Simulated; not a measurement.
Consider the redistribution: `CO[Si](F)(Cl)Cl` + `[GaH2][GeH3]` → `CO[SiH](Cl)Cl` + `[F][GeH2][GaH2]`.

Program: an electronic-structure code. Geometries: PBE0-D4/def2-TZVP. ΔE: electronic, gas phase. CCSD(T)/CBS adds triple-zeta CCSD(T) − MP2 to the extrapolated MP2 energy (def2 sets, frozen cores). DFT in def2-TZVPP. HSE06 is defined as in plane-wave codes. For Ga, Ge outer-core shells are correlated without core-valence functions, which leaves a few kJ/mol of doubt a bond. Scalar relativity is left out up to krypton. One conformer a species, not always the lowest.

| level | ΔE (eV) |
| --- | --- |
| revPBE-D4 | 0.87 |
| HSE06-D4 | 0.94 |
| CAM-B3LYP-D4 | 0.95 |
| PBE0 | 0.93 |
| r2SCANh | 0.99 |
| LC-ωPBE | 0.95 |
| HF/def2-SVP | 0.80 |
| CCSD/CBS(def2) | 1.00 |

Task: What does CCSD(T)/CBS give? (An estimate is asked.)

Result: Computed: +0.99 eV. The listed levels differ from it by -0.12, -0.05, -0.04, -0.06, 0.00, -0.04, -0.19, 0.01 eV.

Largest T1 diagnostic among the species: 0.013.

From r2SCAN to r2SCAN0 (25 % exact exchange), in def2-TZVPP and without D4, ΔE moves by +0.04 eV. Leaving LDA and LC-ωPBE aside and taking each functional with its dispersion term where it has one, the values, not all of them listed here, spread over 0.17 eV, from BLYP-D4 to r2SCAN0-D4. LDA lies +0.15 eV from PBE without D4. At CCSD(T), def2-SVP lies −0.13 eV from the extrapolated value and def2-TZVPP −0.01 eV.

CCSD(T)/CBS has its own doubt, a few kJ/mol and more with outer-core shells, so smaller differences from it don't rank the levels.

Wall times of runs on species here (7 to 9 atoms): BLYP-D4/def2-TZVPP single point (4 runs), 0.6 to 2 s each on 2 to 4 threads; HSE06-D4/def2-TZVPP single point, 2.5 s on 4 threads; B3LYP-D4/def2-TZVPP single point (4 runs), 1.1 to 4.9 s each on 2 to 4 threads; PBE0-D4/def2-TZVP vibrational analysis (4 runs), 24 s to 2.3 min each on 2 to 4 threads. They ran on AMD EPYC 7R13 or Arm Neoverse V1 (where recorded). Some hosts were shared, and the program was a development build.
